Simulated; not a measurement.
Reactions of `FC(F)=[CH][GeH3]`.

Calculated with an electronic-structure code (gas phase, PBE0-D4/def2-TZVP geometries, no zero-point term in ΔE). CCSD(T)/CBS is the MP2 limit (def2-TZVPP, def2-QZVPP) plus CCSD(T) − MP2 in def2-TZVPP, frozen cores. Functionals use def2-TZVPP. For Ge outer-core shells are correlated without core-valence functions, which leaves a few kJ/mol of doubt a bond. Scalar relativity is left out up to krypton. Each species was taken in one conformer, which may not be the lowest.

| reaction | HF/CBS(def2) (kcal/mol) | ωB97M-V (kcal/mol) |
| --- | --- | --- |
| `FC(F)=[CH][GeH3]` + `NN([SiH3])[SiH3]` → `[SiH3][N]([SiH3])[GeH3]` + `NC=C(F)F` | -32.3 | -30.0 |
| `FC(F)=[CH][GeH3]` + `C=N[SiH2]N` → `C=N[SiH2][GeH3]` + `NC=C(F)F` | 29.0 | 26.2 |
| `FC(F)=[CH][GeH3]` + `C=C(F)S` → `[SH][GeH3]` + `C=C(F)C=C(F)F` | -21.9 | -18.9 |
| `FC(F)=[CH][GeH3]` + `BNC` → `B[N](C)[GeH3]` + `C=C(F)F` | -1.3 | -0.5 |
| `FC(F)=[CH][GeH3]` + `S[SiH2]Cl` → `Cl[SiH2][S][GeH3]` + `C=C(F)F` | -13.5 | -12.9 |
| `FC(F)=[CH][GeH3]` + `[OH][GeH3]` → `[GeH3][O][GeH3]` + `C=C(F)F` | -13.5 | -8.8 |
| `FC(F)=[CH][GeH3]` + `NB(O)F` → `OB(F)[NH][GeH3]` + `C=C(F)F` | -7.3 | -4.9 |
| `FC(F)=[CH][GeH3]` + `BOC(=C)N` → `BO[C](=C)[GeH3]` + `NC=C(F)F` | 12.7 | 11.1 |
| `FC(F)=[CH][GeH3]` + `C1O[SiH2]O1` → `[GeH3][CH]1O[SiH2]O1` + `C=C(F)F` | 8.0 | 5.5 |
| `FC(F)=[CH][GeH3]` + `CO[SiH](O)F` → `CO[SiH](F)[O][GeH3]` + `C=C(F)F` | -16.2 | -11.2 |

Problem. Give the CCSD(T)/CBS values in the same order. (Estimate.)

Solution. Computed: -31.8, 26.3, -18.6, -1.4, -13.1, -9.0, -5.0, 9.5, 5.4, -11.0 kcal/mol.

Largest T1 diagnostic: 0.014, for `BOC(=C)N`.

Wall times of runs on species here (6 to 13 atoms): PBE0-D4/def2-TZVPP single point (24 runs), 0.4 to 7 s each on 2 to 4 threads, plus one NVIDIA H100 GPU for one of the runs; PBE0-D4/def2-TZVP vibrational analysis (18 runs), 11 s to 4 min each on 2 to 4 threads, plus one NVIDIA H100 GPU for 2 of the runs. They ran on various AMD EPYC, Arm Neoverse and Intel Xeon processors (where recorded). Some hosts and some GPUs were shared with other jobs. The program was a development build.
